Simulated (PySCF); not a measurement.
C₂F₃, SMILES [C](F)=C(F)F (connectivity only; charge and spin as stated), charge +1, multiplicity 1. Atoms are numbered in the order given.

```xyz
5

F     -1.9482     0.1808     0.0000
C     -0.8824    -0.4296     0.0000
C      0.4603     0.0416     0.0000
F      1.1148     0.0389     1.0799
F      1.1148     0.0389    -1.0799
```
Charge +1, spin multiplicity 1.

Geometry: B3LYP-D3(BJ)/def2-SVP. The multiplicity is an assumed one; other spin states were not compared. The isomer is the one that the SMILES or the coordinates give; other isomers of the formula were not compared.

All values below come from HF/def2-TZVPD in PySCF.

Mulliken values depend strongly on the basis, most of all with diffuse functions as here. ESP charges are fitted to the potential on shells at 1.4 to 2.0 van der Waals radii. Atomic charges (e):

| atom | ESP fit | IAO | meta-Löwdin | Mulliken |
|---|---|---|---|---|
| F1 | 0.20 | -0.08 | -0.06 | -0.05 |
| C2 | 0.10 | 0.50 | 0.47 | 0.39 |
| C3 | 0.72 | 0.90 | 0.85 | 0.86 |
| F4 | -0.01 | -0.16 | -0.13 | -0.10 |
| F5 | -0.01 | -0.16 | -0.13 | -0.10 |
